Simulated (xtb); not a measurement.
C$_{5}$H$_{5}$Ga, charge -1, doublet, at the geometry of the source list (GFN-xTB shapes and energies of metal compounds can be far from the true ones) (a state made from the parent by changing its charge; the spin is typed, not shown lowest); GFN2-xTB in xtb.

Here is a job for xtb.
```
$ xtb mol.xyz --gfn 2 --chrg -1 --uhf 1 --etemp 3000 --json

# file mol.xyz
11

Ga     1.42990000     0.14580000    -1.47340000
C      0.37520000    -1.04230000     0.47950000
C     -0.63310000    -0.90140000    -0.49070000
C     -0.91530000     0.47000000    -0.62950000
C     -0.07870000     1.17680000     0.25240000
C      0.72060000     0.24230000     0.93610000
H      0.73780000    -1.97490000     0.88300000
H     -1.18310000    -1.70640000    -0.95230000
H     -1.71480000     0.89110000    -1.21850000
H     -0.12440000     2.23480000     0.45780000
H      1.38590000     0.46420000     1.75560000
```

Q: Write the output that xtb gives for this input, abridged.

A: 
```
   ID    Z sym.   atoms
    1   31 Ga     1
    2    6 C      2-6
    3    1 H      7-11

           -------------------------------------------------
          |                Calculation Setup                |
           -------------------------------------------------

           -------------------------------------------------
          |                 G F N 2 - x T B                 |
           -------------------------------------------------

          ...................................................
          :                      SETUP                      :
          :.................................................:
          :  # basis functions                  35          :
          :  # atomic orbitals                  34          :
          :  # shells                           18          :
          :  # electrons                        29          :
          :  max. iterations                   250          :
          :  Hamiltonian                  GFN2-xTB          :
          :  restarted?                      false          :
          :  GBSA solvation                  false          :
          :  PC potential                    false          :
          :  electronic temp.         3000.0000000     K    :
          :  accuracy                    1.0000000          :
          :  -> integral cutoff          0.2500000E+02      :
          :  -> integral neglect         0.1000000E-07      :
          :  -> SCF convergence          0.1000000E-05 Eh   :
          :  -> wf. convergence          0.1000000E-03 e    :
          :  Broyden damping             0.4000000          :
          :  net charge                         -1          :
          :  unpaired electrons                  1          :
          ...................................................

 iter      E             dE          RMSdq      gap      omega  full diag
   1    -14.6688805 -0.146689E+02  0.535E+00    0.00       0.0  T
   2    -14.7514370 -0.825564E-01  0.509E+00    0.00       1.0  T
   3    -14.7566454 -0.520840E-02  0.387E+00    0.00       1.0  T
   4    -14.7537653  0.288013E-02  0.209E+00    0.00       1.0  T
   5    -14.7569384 -0.317312E-02  0.186E-01    0.00       1.0  T
   6    -14.7569405 -0.207229E-05  0.936E-02    0.00       1.0  T
   7    -14.7569482 -0.772674E-05  0.461E-02    0.00       1.0  T
   8    -14.7569492 -0.997884E-06  0.329E-02    0.00       1.0  T
   9    -14.7569499 -0.690507E-06  0.966E-03    0.00       3.1  T
  10    -14.7569500 -0.787490E-07  0.497E-03    0.00       6.1  T
  11    -14.7569500 -0.227790E-07  0.455E-04    0.00      66.2  T
  12    -14.7569500  0.333955E-09  0.547E-04    0.00      55.2  T

   *** convergence criteria satisfied after 12 iterations ***

         :::::::::::::::::::::::::::::::::::::::::::::::::::::
         ::                     SUMMARY                     ::
         :::::::::::::::::::::::::::::::::::::::::::::::::::::
         :: total energy             -14.513897152200 Eh    ::
         :: gradient norm              0.024433280382 Eh/a0 ::
         :: HOMO-LUMO gap              0.003073739713 eV    ::
         ::.................................................::
         :: SCC energy               -14.756945620259 Eh    ::
         :: -> isotropic ES            0.102584210036 Eh    ::
         :: -> anisotropic ES          0.005126046083 Eh    ::
         :: -> anisotropic XC          0.008878929440 Eh    ::
         :: -> dispersion             -0.009214126415 Eh    ::
         :: repulsion energy           0.243048468059 Eh    ::
         :: add. restraining           0.000000000000 Eh    ::
         :: total charge              -1.000000000000 e     ::
         :::::::::::::::::::::::::::::::::::::::::::::::::::::

           -------------------------------------------------
          |                Property Printout                |
           -------------------------------------------------

    * Orbital Energies and Occupations

[...]
        19        0.0007            0.0935422               2.5454
        20                          0.2239484               6.0939
        21                          0.2241405               6.0992
        22                          0.3226587               8.7800
        23                          0.3292473               8.9593
        24                          0.3294054               8.9636
        25                          0.3729387              10.1482
        26                          0.3739258              10.1750
       ...                                ...                  ...
        34                          0.8339688              22.6934
      -------------------------------------------------------------
                  HL-Gap            0.0001130 Eh            0.0031 eV
             Fermi-level           -0.0211206 Eh           -0.5747 eV

     #   Z          covCN         q      C6AA      α(0)
     1  31 Ga       2.034    -0.321   227.454    33.825
     2   6 C        3.428    -0.073    25.029     7.637
     3   6 C        3.435    -0.073    24.864     7.589
     4   6 C        3.434    -0.073    24.880     7.594
     5   6 C        3.435    -0.073    24.876     7.593
     6   6 C        3.435    -0.073    24.865     7.589
     7   1 H        0.926    -0.063     4.420     3.288
     8   1 H        0.926    -0.063     4.422     3.288
     9   1 H        0.926    -0.063     4.418     3.287
    10   1 H        0.926    -0.063     4.419     3.287
    11   1 H        0.926    -0.063     4.421     3.288

 Mol. C6AA /au·bohr⁶  :       2495.395847
 Mol. C8AA /au·bohr⁸  :     106273.607758
 Mol. α(0) /au        :         88.264635

Wiberg/Mayer (AO) data.
largest (>0.10) Wiberg bond orders for each atom

 ---------------------------------------------------------------------------
     #   Z sym  total        # sym  WBO       # sym  WBO       # sym  WBO
 ---------------------------------------------------------------------------
     1  31 Ga   1.001 --     6 C    0.189     3 C    0.189     4 C    0.189
                             5 C    0.189     2 C    0.186
     2   6 C    3.863 --     3 C    1.301     6 C    1.301     7 H    0.959
                             1 Ga   0.186
     3   6 C    3.864 --     2 C    1.301     4 C    1.299     8 H    0.959
                             1 Ga   0.189
     4   6 C    3.863 --     5 C    1.301     3 C    1.299     9 H    0.959
                             1 Ga   0.189
     5   6 C    3.863 --     4 C    1.301     6 C    1.299    10 H    0.959
                             1 Ga   0.189
     6   6 C    3.864 --     2 C    1.301     5 C    1.299    11 H    0.959
                             1 Ga   0.189
     7   1 H    0.996 --     2 C    0.959
     8   1 H    0.996 --     3 C    0.959
     9   1 H    0.996 --     4 C    0.959
    10   1 H    0.996 --     5 C    0.959
    11   1 H    0.996 --     6 C    0.959
 ---------------------------------------------------------------------------

Topologies differ in total number of bonds
Writing topology from bond orders to xtbtopo.mol

molecular dipole:
                 x           y           z       tot (Debye)
 q only:       -0.686      -0.069       0.707
   full:       -1.317      -0.134       1.357       4.818
molecular quadrupole (traceless):
                xx          xy          yy          xz          yz          zz
 q only:       -0.249      -0.091       0.557       0.841       0.088      -0.308
  q+dip:       -2.532      -0.838       5.580       8.461       0.873      -3.048
   full:       -1.918      -0.642       4.235       6.422       0.668      -2.318

           -------------------------------------------------
          | TOTAL ENERGY              -14.513897152200 Eh   |
          | GRADIENT NORM               0.024433280382 Eh/α |
          | HOMO-LUMO GAP               0.003073739713 eV   |
           -------------------------------------------------

normal termination of xtb
```
